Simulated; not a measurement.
The lowest singlet and triplet of C5H5 (SMILES C1=C[CH+]C=C1); geometries from B3LYP-D3(BJ)/def2-TZVP, each state relaxed from the structure named, with no frequency check.
Singlet (charge 1, multiplicity 1):
```xyz
10

C     -0.573    -1.056     0.195
C     -1.240     0.071    -0.098
C     -0.241     1.103    -0.259
C      1.095     0.591    -0.057
C      0.960    -0.715     0.221
H     -0.973    -2.042     0.385
H     -2.303     0.212    -0.200
H     -0.467     2.137    -0.502
H      2.001     1.171    -0.125
H      1.734    -1.439     0.433
```
Triplet (charge 1, multiplicity 3):
```tsv
atom	x (Å)	y (Å)	z (Å)
C	-0.4895	-1.0852	0.2064
C	-1.1992	0.1056	-0.1032
C	-0.2516	1.1505	-0.2702
C	1.0437	0.6054	-0.0638
C	0.8967	-0.7763	0.2308
H	-0.9271	-2.0552	0.3909
H	-2.2711	0.2000	-0.1955
H	-0.4765	2.1788	-0.5117
H	1.9766	1.1466	-0.1208
H	1.6981	-1.4702	0.4370
```

```tsv
level	gap E(singlet) − E(triplet), adiabatic (kcal/mol)	cost
R-HF/cc-pVDZ	19.45	-
U-HF/cc-pVDZ (spin-contaminated)	6.47	-
R-HF/cc-pVTZ	19.35	-
U-HF/cc-pVTZ (spin-contaminated)	6.05	-
R-SVWN5/def2-TZVPP	7.22	×0.7
U-SVWN5/def2-TZVPP (spin-contaminated)	6.87	×2
R-PBE/def2-TZVPP	10.38	×1
R-r2SCAN/def2-TZVPP	16.49	×2
U-r2SCAN/def2-TZVPP (spin-contaminated)	11.18	×5
R-B3LYP/def2-TZVPP	10.56	×0.9
U-B3LYP/def2-TZVPP (spin-contaminated)	8.62	×2
R-PBE0/def2-TZVPP	13.12	×0.9
U-PBE0/def2-TZVPP (spin-contaminated)	9.96	×2
R-BHLYP/def2-TZVPP	13.12	×1
R-wB97X-V/def2-TZVPP	8.65	×2
U-wB97X-V/def2-TZVPP (spin-contaminated)	6.66	×7
R-wB97M-V/def2-TZVPP	7.37	×2
U-wB97M-V/def2-TZVPP (spin-contaminated)	6.19	×7
U-B2PLYP/def2-TZVPP (spin-contaminated)	11.15	×4
R-MP2/cc-pVDZ	11.64	-
U-MP2/cc-pVDZ (spin-contaminated)	21.80	-
U-MP2/cc-pVTZ (spin-contaminated)	21.59	-
R-SCS-MP2/cc-pVDZ	8.59	-
U-SCS-MP2/cc-pVDZ (spin-contaminated)	20.42	-
U-SCS-MP2/cc-pVTZ (spin-contaminated)	20.17	-
U-CCSD/cc-pVDZ (spin-contaminated)	8.78	-
R-CCSD/cc-pVTZ	8.32	-
U-CCSD/cc-pVTZ (spin-contaminated)	8.19	-
R-CCSD(T)/cc-pVDZ	7.60	×2
U-CCSD(T)/cc-pVDZ (spin-contaminated)	9.52	×3
R-CCSD(T)/cc-pVTZ	6.76	×10*
U-CCSD(T)/cc-pVTZ (spin-contaminated)	8.79	×30
SA-CASSCF(4,5)/cc-pVDZ	8.03	-
SA-CASSCF(4,5)/cc-pVTZ	7.28	-
SC-NEVPT2 on SA-CASSCF(4,5)/cc-pVDZ	8.07	-
SC-NEVPT2 on SA-CASSCF(4,5)/cc-pVTZ	7.17	-
FIC-NEVPT4(SD) on SA-CASSCF(4,5)/cc-pVDZ	7.03	-
FIC-NEVPT4(SD) on SA-CASSCF(4,5)/cc-pVTZ	6.03	-
FIC-MRCISD+Q on SA-CASSCF(4,5)/cc-pVDZ	7.08	-
FIC-MRCISD+Q on SA-CASSCF(4,5)/cc-pVTZ	6.19	-
```

The rows run from 6.03 (FIC-NEVPT4(SD) on SA-CASSCF(4,5)/cc-pVTZ) to 21.80 kcal/mol (U-MP2/cc-pVDZ (spin-contaminated)). In cc-pVTZ the value moves R-HF 19.35, R-CCSD 8.32, R-CCSD(T) 6.76, a shift of -12.59 from R-HF to R-CCSD(T). From cc-pVDZ (spin-contaminated) to cc-pVTZ (spin-contaminated) U-CCSD(T) changes by -0.73. The 8 R-functionals in def2-TZVPP without D3 or D4 span 9.27, from R-SVWN5 to R-r2SCAN.

A positive gap puts the triplet lower; no zero-point energy. R- takes a restricted singlet. U- takes an unrestricted singlet (broken symmetry where lower, unprojected). The triplet is unrestricted in single-reference levels. Active spaces average the two states.

Frozen-core correlation.

Doubts at one or more of the structures used: a restricted determinant that unrestricted orbitals would lower (R-HF/cc-pVDZ, R-HF/cc-pVTZ, R-SVWN5/def2-TZVPP, R-PBE/def2-TZVPP, R-r2SCAN/def2-TZVPP, R-B3LYP/def2-TZVPP, R-PBE0/def2-TZVPP, R-BHLYP/def2-TZVPP, R-wB97X-V/def2-TZVPP, R-wB97M-V/def2-TZVPP, R-MP2/cc-pVDZ, R-SCS-MP2/cc-pVDZ, R-CCSD/cc-pVTZ, R-CCSD(T)/cc-pVDZ, R-CCSD(T)/cc-pVTZ); T1 above 0.05 (U-CCSD/cc-pVDZ (spin-contaminated), U-CCSD/cc-pVTZ (spin-contaminated), U-CCSD(T)/cc-pVDZ (spin-contaminated), U-CCSD(T)/cc-pVTZ (spin-contaminated)).

The values were computed with an electronic-structure code (Gaussian basis) for Hartree–Fock, density functionals and correlated methods. Values without a source in brackets are computed.

Costs are rough ratios of core time to R-PBE/def2-TZVPP (about 21 s over the structures, on one shared machine); a dash marks a level with no comparable run of its own. A star marks coupled-cluster runs past 200 virtual orbitals, where the program's memory plan changes under this machine's limit, so their costs aren't comparable with smaller runs.

Measured: triplet 3A2' below singlet 1E2' by 1534 ± 6 cm-1 = 4.4 kcal/mol (with zero-point energy) [Wörner and Merkt, Diradicals, antiaromaticity (2007)].

The program is a first-principles code.
